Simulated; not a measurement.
Reactions of GaH₆NOSi (`[NH2][GaH][SiH2]O`).

Isolated molecules relaxed with PBE0-D4/def2-TZVP; ΔE leaves out vibrations. CCSD(T)/CBS adds triple-zeta CCSD(T) − MP2 to the extrapolated MP2 energy (def2 sets, frozen cores). This one scheme is used for every species. Functionals use def2-TZVPP. B3LYP here is the variant with VWN-RPA as its local correlation; programs differ in this. For Ga, Ge, Se outer-core shells are correlated without core-valence functions, which leaves a few kJ/mol of doubt a bond. Scalar relativity is left out up to krypton. Each species was taken in one conformer, which may not be the lowest.

```csv
reaction,HF/CBS(def2) (kcal/mol),B3LYP-D4 (kcal/mol),CCSD(T)/CBS(def2) (kcal/mol)
`[NH2][GaH][SiH2]O` + `O[SiH2]S` → `O[SiH2]O[SiH2]S` + `[NH2][GaH2]`,-35.3,-29.8,-29.6
`[NH2][GaH][SiH2]O` + `[CH3][Al]([OH])[SeH]` → `[NH2][GaH][SeH]` + `[CH3][Al]([OH])[SiH2]O`,8.1,8.9,9.4
`[NH2][GaH][SiH2]O` + `C#[C][GeH2][F]` → `C#[C][GeH2][GaH][NH2]` + `O[SiH2]F`,-31.4,-31.2,-32.8
`[NH2][GaH][SiH2]O` + `CC(F)OCO` → `CC(F)[O][GaH][NH2]` + `OC[SiH2]O`,-19.1,-17.9,-18.8
`[NH2][GaH][SiH2]O` + `CC[SeH]` → `O[SiH2][SeH]` + `C[CH2][GaH][NH2]`,-20.2,-19.2,-21.4
`[NH2][GaH][SiH2]O` + `N#CN` → `N#CN[SiH2]O` + `[NH2][GaH2]`,-19.7,-15.1,-15.6
`[NH2][GaH][SiH2]O` + `CN[SiH2]Cl` → `CN([SiH2]O)[SiH2]Cl` + `[NH2][GaH2]`,-15.2,-13.8,-14.2
`[NH2][GaH][SiH2]O` + `[SiH3]O[SiH](Cl)Cl` → `[NH2][GaH][SiH3]` + `O[Si](Cl)(Cl)O[SiH3]`,-8.6,-9.1,-9.1
`[NH2][GaH][SiH2]O` + `[NH2][ZnH]` → `O[SiH2][NH][ZnH]` + `[NH2][GaH2]`,-24.6,-18.6,-20.0
`[NH2][GaH][SiH2]O` + `[SiH3][SeH]` → `O[SiH2][Se][SiH3]` + `[NH2][GaH2]`,-16.8,-15.4,-16.5
```

Largest T1 diagnostic: 0.016, for `[NH2][ZnH]`.

Wall times of runs on species here (5 to 14 atoms): PBE0-D4/def2-TZVPP single point (27 runs), 0.45 to 7.5 s each on 2 to 4 threads, plus one NVIDIA H100 GPU for 5 of the runs; PBE0-D4/def2-TZVP vibrational analysis (19 runs), 11 s to 5.7 min each on 2 to 4 threads, plus one NVIDIA H100 GPU for one of the runs. They ran on various AMD EPYC, Arm Neoverse and Intel Xeon processors (where recorded). Some hosts and some GPUs were shared, and the program was a development build.
